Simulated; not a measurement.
Reactions of `C[O][GaH2]`.

Gas-phase electronic energies from the program, PBE0-D4/def2-TZVP geometries. CCSD(T)/CBS is the MP2 limit (def2-TZVPP, def2-QZVPP) plus CCSD(T) − MP2 in def2-TZVPP, frozen cores. This one scheme is used for every species. DFT in def2-TZVPP. Elements past krypton have def2 core potentials. For Br, Ga, I, Se, Sn outer-core shells are correlated without core-valence functions, which leaves a few kJ/mol of doubt a bond. Scalar relativity is left out up to krypton. Each species was taken in one conformer, which may not be the lowest.

```csv
reaction,PBE-D4 (kcal/mol),CCSD(T)/CBS(def2) (kcal/mol)
`C[O][GaH2]` + `[NH2][SnH2][Br]` → `[NH2][GaH2]` + `C[O][SnH2][Br]`,-3.4,-4.3
`C[O][GaH2]` + `OC[SiH2][SiH3]` → `[SiH3][SiH2][GaH2]` + `COCO`,9.8,12.3
`C[O][GaH2]` + `C=N[SiH](N)O` → `C=N[SiH](O)[GaH2]` + `CON`,76.6,85.5
`C[O][GaH2]` + NH₃ → `[NH2][GaH2]` + CH₃OH,3.8,2.9
`C[O][GaH2]` + `NB(Cl)CF` → `FC[B](Cl)[GaH2]` + `CON`,93.7,99.1
`C[O][GaH2]` + `SBS` → `CSBS` + `[OH][GaH2]`,-12.1,-12.6
`C[O][GaH2]` + HI → `[GaH2][I]` + CH₃OH,-17.4,-18.0
`C[O][GaH2]` + `CC(O)(O)F` → `COC(C)(O)F` + `[OH][GaH2]`,-0.6,-1.8
`C[O][GaH2]` + `BN([SiH3])[SiH2]F` → `F[SiH2][N]([SiH3])[GaH2]` + `BOC`,-6.2,-7.4
`C[O][GaH2]` + H₂Se → `[GaH2][SeH]` + CH₃OH,-12.4,-12.2
```

Largest T1 diagnostic: 0.015, for `C[O][GaH2]`.

Wall times of runs on species here: PBE0-D4/def2-TZVP vibrational analysis (19 runs), 3.6 s to 5.1 min each. They ran on 2 to 4 threads of various AMD EPYC, Arm Neoverse and Intel Xeon processors (where recorded), plus one NVIDIA H100 GPU for one of the runs. Some shared hosts and GPUs; development build.
